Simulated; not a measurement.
Isoelectronic series with 33 electrons, all held in the configuration [Ar] 3d10 4s2 4p3, which need not be the ground one along the series. Calculated with a radial shooting solver on a logarithmic mesh with Libxc functionals: Dirac Kohn-Sham, PBE, spin-unpolarised, spherical densities, point nucleus; open shells fill j = l - 1/2 first. Total energies (hartree) and mean radii <r> (bohr):

Ac56+: E (hartree) -23298.5394; 4p3/2 0.3208; 4p1/2 0.2973
Th57+: E (hartree) -23929.4309; 4p3/2 0.3160; 4p1/2 0.2922
Pa58+: E (hartree) -24571.8385; 4p3/2 0.3113; 4p1/2 0.2872
U59+: E (hartree) -25225.9946; 4p3/2 0.3068; 4p1/2 0.2824
Np60+: E (hartree) -25892.1442; 4p3/2 0.3023; 4p1/2 0.2777
Pu61+: E (hartree) -26570.5461; 4p3/2 0.2980; 4p1/2 0.2730
Am62+: E (hartree) -27261.4734; 4p3/2 0.2938; 4p1/2 0.2685
Cm63+: E (hartree) -27965.2153; 4p3/2 0.2897; 4p1/2 0.2641

Time and hardware: 8 timed runs behind this needed 0.1 to 0.11 s of wall time each (median 0.11 s), on one thread (processor not recorded).
